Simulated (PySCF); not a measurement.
C$_{3}$H$_{8}$O$_{2}$, charge -1, doublet, at the geometry of the source list (a state made from the parent by changing its charge; the spin is typed, not shown lowest) (a gas-phase anion, which may not be bound at this level), with bond 10-3 at 1.4 times its length; CASCI(3,4)/6-31G (PySCF).

Input for PySCF:
```python
from pyscf import gto, scf, mcscf
import numpy

mol = gto.M(
    atom='''
C     1.497200    0.213200    0.262800
C     0.092600    0.384800   -0.303400
O    -0.622600    1.416400    0.351600
C    -0.717600   -0.918300   -0.222100
O    -1.995900   -0.753300   -0.775000
H     2.032900    1.158400    0.220200
H     1.449900   -0.115900    1.300600
H     2.045200   -0.528300   -0.310900
H     0.139800    0.707000   -1.349300
H    -0.593480    1.178960    1.682020
H    -0.224100   -1.716300   -0.781000
H    -0.796700   -1.227500    0.835000
H    -2.298800    0.133100   -0.530300
''',
    basis='6-31g',
    charge=-1,
    spin=1,
    verbose=4,
)

mf = scf.ROHF(mol)
mf.kernel()
mc = mcscf.CASCI(mf, 4, 3)
mc.fix_spin_(ss=0.75)
mc.kernel()
occ = numpy.linalg.eigvalsh(mc.fcisolver.make_rdm1(mc.ci, mc.ncas, mc.nelecas))[::-1]
ss = mc.fcisolver.spin_square(mc.ci, mc.ncas, mc.nelecas)[0]
print('natural occupations', occ.round(4), ' <S^2>', round(ss, 4))
```

What the program printed (banner, timings and long lists left out):

```
PySCF version 2.14.0

[INPUT] verbose = 4
[INPUT] num. atoms = 13
[INPUT] num. electrons = 43
[INPUT] charge = -1
[INPUT] spin (= nelec alpha-beta = 2S) = 1
[INPUT] symmetry False subgroup None
[INPUT] Mole.unit = angstrom
[INPUT] Symbol           X                Y                Z      unit          X                Y                Z       unit  Magmom
[...]
nuclear repulsion = 193.506484494133
number of shells = 41
number of NR pGTOs = 142
number of NR cGTOs = 61
basis = 6-31g
ecp = {}

******** <class 'pyscf.scf.rohf.ROHF'> ********
method = ROHF
initial guess = minao
damping factor = 0
level_shift factor = 0
DIIS = <class 'pyscf.scf.diis.CDIIS'>
diis_start_cycle = 1
diis_space = 8
diis_damp = 0
SCF conv_tol = 1e-09
SCF conv_tol_grad = None
SCF max_cycles = 50
direct_scf = True
direct_scf_tol = 1e-13
num. doubly occ = 21  num. singly occ = 1
Set gradient conv threshold to 3.16228e-05
init E= -268.344124848415
[...]
cycle= 1 E= -267.561293177769  delta_E= 0.783  |g|= 0.773  |ddm|= 2.52
[...]
cycle= 2 E= -267.639512180923  delta_E= -0.0782  |g|= 0.572  |ddm|= 1.22
[...]
cycle= 3 E= -267.710184727062  delta_E= -0.0707  |g|= 0.0737  |ddm|= 0.745
[...]
cycle= 4 E= -267.711964583658  delta_E= -0.00178  |g|= 0.0279  |ddm|= 0.106
[...]
cycle= 5 E= -267.712251993799  delta_E= -0.000287  |g|= 0.00963  |ddm|= 0.0329
[...]
cycle= 6 E= -267.712324114691  delta_E= -7.21e-05  |g|= 0.00266  |ddm|= 0.023
[...]
cycle= 7 E= -267.712332144407  delta_E= -8.03e-06  |g|= 0.000843  |ddm|= 0.00877
[...]
cycle= 8 E= -267.712332865369  delta_E= -7.21e-07  |g|= 0.000273  |ddm|= 0.00234
[...]
cycle= 9 E= -267.712332953418  delta_E= -8.8e-08  |g|= 7.97e-05  |ddm|= 0.00101
[...]
cycle= 10 E= -267.712332961127  delta_E= -7.71e-09  |g|= 1.61e-05  |ddm|= 0.000365
[...]
cycle= 11 E= -267.712332961394  delta_E= -2.66e-10  |g|= 4.27e-06  |ddm|= 0.00012
[...]
Extra cycle  E= -267.712332961409  delta_E= -1.49e-11  |g|= 2.26e-06  |ddm|= 3.9e-05
converged SCF energy = -267.712332961409

******** <class 'pyscf.mcscf.casci.CASCI'> ********
CAS (2e+1e, 4o), ncore = 20, nvir = 37
natorb = False
canonicalization = True
sorting_mo_energy = False
******** <class 'pyscf.fci.addons.SpinPenaltyFCISolver'> ********
max. cycles = 200
conv_tol = 1e-08
davidson only = True
linear dependence = 1e-12
level shift = 0.001
max iter space = 12
nroots = 1
pspace_size = 400
spin = None
Density matrix diagonal elements [1.99971102e+00 1.00000260e+00 1.52307274e-05 2.71146387e-04]
CASCI converged
CASCI E = -267.712478748949  E(CI) = -1.54302865936887  S^2 = 0.7500000
natural occupations [1.9997e+00 1.0000e+00 3.0000e-04 0.0000e+00]  <S^2> 0.75
```
